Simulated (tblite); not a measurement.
C2H10Ga2O2, singlet, geometry from GFN2-xTB (such geometries of metal compounds can be far from the true shape); GFN1-xTB (tblite).

The tblite input:
```
$ tblite run mol.xyz --method gfn1 --charge 0 --spin 0 --etemp 2000 --json tblite.json --no-restart

# file mol.xyz
16

Ga     1.46277704    -0.25689119    -0.02286225
Ga    -1.46772919     0.28640224    -0.20417473
O      0.21763087     1.25248104     0.03527047
C      0.45917358     2.63707123     0.27971933
H      1.34972456     2.74675217     0.90595294
H      0.61718755     3.16656778    -0.66400551
H     -0.40255524     3.07195260     0.79505032
H      2.11469829    -0.48051900     1.35995838
H      2.22821843    -0.29267559    -1.36260812
O     -0.23089643    -1.22988886    -0.15459538
C     -0.49277585    -2.63188593    -0.12324978
H     -1.47069655    -2.80969659     0.33426539
H     -0.49192127    -3.04031612    -1.13771159
H      0.28025229    -3.13418361     0.46610250
H     -2.31657865     0.34140993     1.08565313
H     -2.03024358     0.49666626    -1.62596650
```

The log (banner, timings and long lists left out):

```
xTB calculator
 | screened Coulomb repulsion
 | Coulomb electrostatics
 |  * isotropic Klopman-Ohno-Mataga-Nishimoto electrostatics
 |  * onsite third-order electrostatics
 | DFT-D3(BJ) dispersion correction

halogen bonding energy    0.0000000000000E+00 Eh
repulsion energy          1.4259247935590E-01 Eh
dispersion energy        -5.6412086480408E-03 Eh
number of electrons       3.6000000000000E+01 e
integral cutoff           4.0000000000000E+01 bohr

------------------------------------------------------------
  cycle        total energy    energy error   density error
------------------------------------------------------------
      1     -21.46709225202  -2.1604044E+01   5.1084234E-01
      2     -21.75083283353  -2.8374058E-01   2.6932699E-01
      3     -21.75535250042  -4.5196669E-03   9.9053628E-02
      4     -21.75709994929  -1.7474489E-03   1.7678907E-02
      5     -21.75790663055  -8.0668125E-04   3.4775355E-03
      6     -21.75794732789  -4.0697348E-05   3.7891374E-04
      7     -21.75794728998   3.7913733E-08   3.2768634E-04
      8     -21.75794770142  -4.1143506E-07   4.5259583E-05
      9     -21.75794770457  -3.1509693E-09   3.5034526E-05
     10     -21.75794770932  -4.7519251E-09   5.7547717E-07
------------------------------------------------------------

electronic energy        -2.1894898980027E+01 Eh
total energy             -2.1757947709319E+01 Eh

Post processing:
 | Mayer-Wiberg bond orders

[Info] JSON dump of results written to 'tblite.json'
```
